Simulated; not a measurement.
Results of a calculation; reference values are marked as such.
Bh0.25+, 106.75 electrons, occupied as [Rn] 5f14 6d5.75 7s1 (fractional occupations, a model configuration). Level of theory: scalar-relativistic Kohn-Sham, r2SCAN, spin-unpolarised, spherical densities, finite nucleus; meta-GGA in the generalised Kohn-Sham scheme; Fermi nuclear charge, rms radius 5.97 fm (estimated from 0.836 A^(1/3) + 0.57 fm) (a radial shooting solver on a logarithmic mesh with Libxc functionals).

Unscreened Slater integrals over Kohn-Sham orbitals (hartree).

| integral | value |
|---|---|
| F0(6d,6d) | 0.41292 |
| F2(6d,6d) | 0.21099 |
| F4(6d,6d) | 0.13798 |
| F0(6d,7s) | 0.34819 |
| G2(6d,7s) | 0.13312 |
| F0(6d,5f) | 0.53279 |
| F2(6d,5f) | 0.14531 |
| F4(6d,5f) | 0.070563 |
| G1(6d,5f) | 0.055249 |
| G3(6d,5f) | 0.046412 |
| G5(6d,5f) | 0.036471 |
| F0(6d,6p) | 0.49681 |
| F2(6d,6p) | 0.22650 |
| G1(6d,6p) | 0.24453 |
| G3(6d,6p) | 0.15228 |
| F0(7s,7s) | 0.31412 |
| F0(7s,5f) | 0.40378 |
| G3(7s,5f) | 0.016546 |
| F0(7s,6p) | 0.38676 |
| G1(7s,6p) | 0.040729 |
| F0(5f,5f) | 1.0910 |
| F2(5f,5f) | 0.55076 |
| F4(5f,5f) | 0.36452 |
| F6(5f,5f) | 0.26975 |
| F0(5f,6p) | 0.78777 |
| F2(5f,6p) | 0.32212 |
| G2(5f,6p) | 0.17117 |
| G4(5f,6p) | 0.13252 |
| F0(6p,6p) | 0.67364 |
| F2(6p,6p) | 0.36800 |

Derived for the open shells (J is the average intra-shell exchange parameter used in DFT+U). 6d: Racah B = F2/49 - 5 F4/441 = 0.002742 hartree, C = 35 F4/441 = 0.01095 hartree, C/B = 3.99, F4/F2 = 0.654, J = (F2 + F4)/14 = 0.02493 hartree.

Timing: the run behind this took 0.16 s of wall time on one thread (processor not recorded).
